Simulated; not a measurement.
Ideal-gas functions of `F[SiH]1[CH2][AlH]1` at 400 K and 1 bar, from a frequency run at PBE0-D4/def2-TZVP.

Molar mass 90.11 g/mol, point group C1 (symmetry number 1), electronic degeneracy 1, moments of inertia 46.07, 186.305, 206.098 u Å². Harmonic wavenumbers (cm⁻¹, unscaled): 165, 211, 325, 391, 422, 446, 553, 623, 748, 791, 834, 859, 911, 1349, 1929, 2206, 2946, 3148.

Use S(trans) = R[1.5 ln M + 2.5 ln T − 1.1517]; rotational temperatures θ = 24.2544 K / I; S(rot) = R[ln(√π/σ · √(T³/θAθBθC)) + 1.5]; for each mode x = 1.438777 ν̃/T, S = R[x/(eˣ − 1) − ln(1 − e⁻ˣ)] and H = RT x/(eˣ − 1); 1 cm⁻¹ = 0.0119627 kJ/mol; R = 8.31446 J/(mol·K).

**Question.** By hand: the entropy, in J/(mol·K).

**Answer.** Translation 171.1. Rotation: θ = 0.5265, 0.1302, 0.1177 K, giving 112.0. Vibration, mode by mode: 12.77, 10.80, 7.47, 6.13, 5.60, 5.22, 3.84, 3.15, 2.21, 1.96, 1.73, 1.61, 1.39, 0.38, 0.06, 0.03, 0.00, 0.00, in all 64.4. Electronic 0.0. Sum 347.5 J/(mol·K).

**Question.** By hand: H − E and G − E in kJ/mol, counted from the electronic energy.

**Answer.** Zero-point energy ½ × 18857 × 0.0119627 = 112.8; thermal vibration 15.5; translation, rotation and pV give 4 RT = 13.3. H − E = 141.6 kJ/mol, and G − E = 141.6 − 400 × 347.5/1000 = 2.6 kJ/mol.

Vibration gives 19 % of the entropy. The sum counts one conformer and one mirror image; others add a mixing term.

Wall-clock times of runs on this molecule (8 atoms): PBE0-D4/def2-TZVP relaxation, 22 s; PBE0-D4/def2-TZVP vibrational analysis, 95 s. They ran on 2 threads of Arm Neoverse V2. The hosts were shared, and the program was a development build.
